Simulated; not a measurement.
Task: All-electron atom: Np V in [Xe] 4f14 5d10 5f3.25 6s1.75 6p6 (fractional occupations, a model configuration). Method: Dirac Kohn-Sham, BLYP, spin-unpolarised, spherical densities, finite nucleus; open shells fill j = l - 1/2 first; Fermi nuclear charge, rms radius 5.7436 fm; computed with a radial shooting solver on a logarithmic mesh with Libxc functionals. Some entries of the table are withheld. Estimate them.

orbital  occ.  eigenvalue (hartree)  <1/r> (bohr^-1)  <r^2> (bohr^2)
1s1/2       2             -4365.201            124.8       0.0002542
2s1/2       2             -819.8634            31.65        0.003737
2p1/2       2             -791.8196            31.64        0.002565
2p3/2       4             -643.3687            23.08        0.003729
3s1/2       2             -208.7812            11.51         0.02417
3p1/2       2             -195.8195            11.42         0.02167
3p3/2       4             -161.5205            9.159         0.02778
3d3/2       4                   (1)            9.063         0.02081
3d5/2       6                   (2)            8.610         0.02243
4s1/2       2             -54.60863            4.935          0.1119
4p1/2       2             -48.71009            4.828          0.1113
4p3/2       4             -39.71762            4.049          0.1386
4d3/2       4             -30.25618            3.870          0.1377
4d5/2       6             -28.60722            3.712          0.1463
4f5/2       6             -16.16625            3.449          0.1391
4f7/2       8             -15.73246            3.389          0.1434
5s1/2       2             -13.30871            2.199          0.4774
5p1/2       2             -10.99136            2.088             (3)
5p3/2       4              -8.82856            1.799             (4)
5d3/2       4              -5.41405            1.579          0.8091
5d5/2       6              -5.09086            1.520          0.8626
6s1/2    1.75              -3.16150           0.9445           2.230
6p1/2       2              -2.46314           0.8480             (5)
6p3/2       4              -2.07390           0.7350             (6)
5f5/2    3.25                   (7)              (8)           1.928
5f7/2       0                   (9)             (10)           2.010
6d3/2       0              -1.23649           0.5537            (11)
6d5/2       0              -1.19733           0.5353            (12)
7s1/2       0              -1.14401           0.4259           10.06
7p1/2       0              -0.94608           0.3809           12.59
7p3/2       0              -0.85625           0.3486           14.95

Result: 
(1) 3d3/2 eigenvalue (hartree): -140.7307
(2) 3d5/2 eigenvalue (hartree): -133.8105
(3) 5p1/2 <r^2> (bohr^2): 0.5170
(4) 5p3/2 <r^2> (bohr^2): 0.6436
(5) 6p1/2 <r^2> (bohr^2): 2.715
(6) 6p3/2 <r^2> (bohr^2): 3.451
(7) 5f5/2 eigenvalue (hartree): -1.51701
(8) 5f5/2 <1/r> (bohr^-1): 1.031
(9) 5f7/2 eigenvalue (hartree): -1.47690
(10) 5f7/2 <1/r> (bohr^-1): 1.009
(11) 6d3/2 <r^2> (bohr^2): 5.904
(12) 6d5/2 <r^2> (bohr^2): 6.272

The calculation behind this needed 0.24 s of wall time on one thread (processor not recorded).
